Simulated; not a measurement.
Consider the redistribution: `Cl[SiH2]Cl` + `C[SiH2]SB(O)O` → `C[SiH2]S[SiH](Cl)Cl` + `OBO`.

Program: an electronic-structure code. Geometries: PBE0-D4/def2-TZVP. ΔE: electronic, gas phase. CCSD(T)/CBS is the MP2 limit (def2-TZVPP, def2-QZVPP) plus CCSD(T) − MP2 in def2-TZVPP, frozen cores. This one scheme is used for every species. Each species was taken in one conformer, which may not be the lowest.

```csv
species,MP2/def2-TZVPP energy (Eh)
`Cl[SiH2]Cl`,-1209.73828
`C[SiH2]SB(O)O`,-904.17362
`C[SiH2]S[SiH](Cl)Cl`,-1936.98856
`OBO`,-176.92859
```

Question: Work out ΔE.

Answer: ΔE = (-1936.98856) + (-176.92859) − (-1209.73828) − (-904.17362) = -0.00525 Eh = -13.8 kJ/mol. CCSD(T)/CBS gives -13.0 kJ/mol.

Largest T1 diagnostic among the species: 0.013.

In def2-TZVPP, CCSD(T) changes the Hartree–Fock value by −11.0 kJ/mol (the triples alone add −2.3 kJ/mol) and MP2 changes it by −16.6 kJ/mol. The D4 term adds −12.1 kJ/mol with B3LYP and −7.0 kJ/mol with PBE0; it sums over pairs of atoms, weighted by their polarisabilities, and B3LYP, whose exchange is more repulsive, gets the larger term.

B3LYP here is the variant with VWN-RPA as its local correlation; programs differ in this.

Wall times of runs on species here (5 to 13 atoms): PBE0-D4/def2-TZVPP single point (4 runs), 2.1 to 4.9 s each on 2 threads, plus one NVIDIA H100 GPU for 2 of the runs; PBE0-D4/def2-TZVP vibrational analysis, 25 s on 2 threads. The processor was AMD EPYC 7R13 (where recorded). Some hosts and some GPUs were shared, and the program was a development build.
